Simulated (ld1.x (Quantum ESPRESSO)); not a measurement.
# Logarithmic derivatives: Fr (Z = 87), PAW

ld1.x (Quantum ESPRESSO) 7.5 input, shortened:

```
&input
   title='Fr', zed=87., rel=1, dft='PBE', iswitch=3,
   config='[Rn] 6d0 7s0.75 7p0'
 /
 &inputp
   pseudotype=3, lpaw=.true., tm=.true., lloc=-1, rcloc=2.65,
   nlcc=.true., new_core_ps=.true., rcore=2.25,
   which_augfun='BESSEL', rmatch_augfun=2.45
 /
6
6S  1  0   2.00   0.00  2.40  3.00  0.0
7S  2  0   0.75   0.00  2.40  3.00  0.0
6P  2  1   6.00   0.00  3.20  3.45  0.0
7P  3  1   0.00   0.00  3.20  3.45  0.0
6D  3  2   0.00   0.00  3.25  4.35  0.0
6D  3  2   0.00   4.50  3.25  4.35  0.0
 &test
   configts(1)='6s2 6p6 6d0 7s0.75 7p0'
 /
```

The phase is arctan(r·u′/u) with u = r·R(r), unwrapped; energies in Ry, scanned from -4 to 5 Ry. A pole is an energy at which the radial function vanishes at the test radius. The pseudo phase is shifted by a multiple of π to meet the all-electron one at the reference energy, and phase errors are pseudo minus all-electron; the curves can meet again beyond the range given. Levels narrower than the energy grid can be missing from the lists of poles.

Q: For each channel, where are the poles, and over which energies does the pseudopotential scatter like the atom?

A:

```tsv
channel	radius (bohr)	reference energy (Ry)	poles, all-electron	poles, pseudo	unbroken range about the reference energy with phases within 0.05 rad	phase error 1 Ry above the reference energy (rad)
s	4.72	-0.22	-2.17, 0.47, 3.36	-2.17, 0.47, 3.41	below 1.7	+0.000
p	4.72	-0.09	-0.95, 1.19, 4.33	-0.95, 1.18, 4.38	below 2.4	-0.001
d	4.72	-0.08	0.29, 2.44	0.29, 2.37	below 0.9	-0.049
```

The ghost test of this file was not conclusive. Its overlap operator is not positive definite in a basis up to 400 Ry (lowest eigenvalue p -0.07), so the file is unfit for use: the generalised eigenproblem breaks down once the basis is large enough, and its test numbers describe a broken file.

Phases in the p channel:

| E (Ry) | all-electron | pseudo |
| --- | --- | --- |
| -4.00 | 1.461 | 1.461 |
| -3.76 | 1.457 | 1.457 |
| -3.52 | 1.452 | 1.452 |
| -3.28 | 1.448 | 1.448 |
| -3.04 | 1.442 | 1.442 |
| -2.80 | 1.436 | 1.436 |
| -2.56 | 1.429 | 1.429 |
| -2.32 | 1.420 | 1.420 |
| -2.08 | 1.410 | 1.410 |
| -1.84 | 1.396 | 1.396 |
| -1.60 | 1.378 | 1.378 |
| -1.36 | 1.347 | 1.347 |
| -1.12 | 1.248 | 1.248 |
| -0.88 | -1.709 | -1.709 |
| -0.64 | -1.816 | -1.816 |
| -0.40 | -1.905 | -1.905 |
| -0.16 | -2.073 | -2.073 |
| 0.08 | -2.616 | -2.616 |
| 0.32 | -3.959 | -3.960 |
| 0.56 | -4.442 | -4.443 |
| 0.80 | -4.598 | -4.599 |
| 1.04 | -4.678 | -4.679 |
| 1.28 | -4.732 | -4.734 |
| 1.52 | -4.780 | -4.782 |
| 1.76 | -4.832 | -4.836 |
| 2.00 | -4.903 | -4.912 |
| 2.24 | -5.042 | -5.063 |
| 2.48 | -5.507 | -5.613 |
| 2.72 | -7.044 | -7.136 |
| 2.96 | -7.542 | -7.559 |
| 3.20 | -7.681 | -7.687 |
| 3.44 | -7.747 | -7.749 |
| 3.68 | -7.787 | -7.787 |
| 3.92 | -7.816 | -7.815 |
| 4.16 | -7.839 | -7.837 |
| 4.40 | -7.859 | -7.855 |
| 4.64 | -7.878 | -7.872 |
| 4.88 | -7.898 | -7.889 |

Cost: the run behind this took 3.2 s on one thread (processor not recorded).
